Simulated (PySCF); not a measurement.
# Radon: a sound run and one with changed settings

Sound run: Rn [Rn], Rn+ [Xe] 4f14 5d10 6s2 6p5. Computed with PySCF 2.14 in def2-TZVP with the def2 core potential (60 electrons) (6s5p3d2f, 50 functions), with scalar relativity through the core potential. The sound run starts from symmetry-adapted Hartree-Fock orbitals and uses a fine grid where one is needed.

Changed run: radial step 0.3 in ln r (0.13 in the sound run). This setting is unsound on purpose.

| species | method | sound run (hartree) | changed run (hartree) | converged |
| --- | --- | --- | --- | --- |
| Rn | UHF | -287.54298 | -287.54298 | yes |
| Rn | M06-2X | -288.59112 | -288.56025 | yes |
| Rn | r2SCAN | -288.81952 | -288.82579 | yes |
| Rn+ | UHF | -287.14746 | -287.14746 | yes |
| Rn+ | M06-2X | -288.16655 | -288.14434 | yes |
| Rn+ | r2SCAN | -288.39061 | -288.39714 | yes |

Ionisation energy of Rn:

| method | sound run (eV) | changed run (eV) |
| --- | --- | --- |
| UHF | 10.763 | 10.763 |
| M06-2X | 11.553 | 11.317 |
| r2SCAN | 11.671 | 11.664 |

A coarse radial grid mis-integrates the density and the exchange-correlation energy, with errors of either sign; Hartree-Fock needs no grid.

For comparison, NIST gives 10.748 eV between the lowest levels.

Time and hardware: 16 of the runs behind this (PySCF) needed 0.03 to 1.9 s of wall time each (median 0.77 s), on one thread of Arm Neoverse V2. The hosts were shared with other jobs. Work shared with other runs, such as the integrals, isn't counted.
